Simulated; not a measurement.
```yaml
crystal:
  periodic: [false, false, false]
  atoms:
    - {symbol: F, position_ang: [-3.113865, -1.572420, 0.570253]}
    - {symbol: C, position_ang: [-3.417682, -0.602822, -0.341566]}
    - {symbol: C, position_ang: [-2.845239, 0.731204, 0.102364]}
    - {symbol: F, position_ang: [-3.611222, 1.225437, 1.106681]}
    - {symbol: F, position_ang: [-2.992143, 1.578239, -0.955873]}
    - {symbol: C, position_ang: [-1.409308, 0.709258, 0.562430]}
    - {symbol: C, position_ang: [-0.436564, 0.223262, -0.497717]}
    - {symbol: C, position_ang: [1.000781, 0.367643, -0.058589]}
    - {symbol: F, position_ang: [1.248643, 1.709320, 0.200441]}
    - {symbol: C, position_ang: [2.069425, -0.113678, -1.037260]}
    - {symbol: C, position_ang: [3.164874, -0.654907, -0.126108]}
    - {symbol: F, position_ang: [4.336344, 0.001846, -0.264688]}
    - {symbol: F, position_ang: [3.416365, -1.959093, -0.397199]}
    - {symbol: C, position_ang: [2.601670, -0.489350, 1.287245]}
    - {symbol: O, position_ang: [1.211670, -0.345335, 1.108335]}
    - {symbol: H, position_ang: [-4.511258, -0.501038, -0.431624]}
    - {symbol: H, position_ang: [-2.996805, -0.874235, -1.322549]}
    - {symbol: H, position_ang: [-1.350492, 0.070439, 1.454085]}
    - {symbol: H, position_ang: [-1.160543, 1.735767, 0.869226]}
    - {symbol: H, position_ang: [-0.564533, 0.794836, -1.430156]}
    - {symbol: H, position_ang: [-0.606827, -0.841231, -0.722059]}
    - {symbol: H, position_ang: [1.686485, -0.929747, -1.662995]}
    - {symbol: H, position_ang: [2.437521, 0.700378, -1.672232]}
    - {symbol: H, position_ang: [2.796761, -1.370816, 1.910547]}
    - {symbol: H, position_ang: [3.045942, 0.407083, 1.748988]}
basis:
  gaussian: {orbitals: def2-TZVP}
magnetization: {spin_polarized: true, initial_magnetization: 2}
hamiltonian: {xc: pbe0, dispersion: d4}
scf: {omitted_lower_state_checks: [starts]}
output: {orbitals: {seedname: orbitals}}
```

```sh
$ dft run in.yaml --threads 6 --pin off --events-out ev --progress --plain --max-ram 7833MiB
```

Task: Does this run fit into the memory that it is given?

Result: No. It has 525 basis functions, and the program plans for 9 GiB where 8 GiB are given.

Time and hardware: the PBE0-D4/def2-TZVP single point behind this (25 atoms in its input) lasted 4.1 s of wall time on 6 threads of Intel Xeon 6975P-C. The host was shared, so the time is rough. The program was a development build.
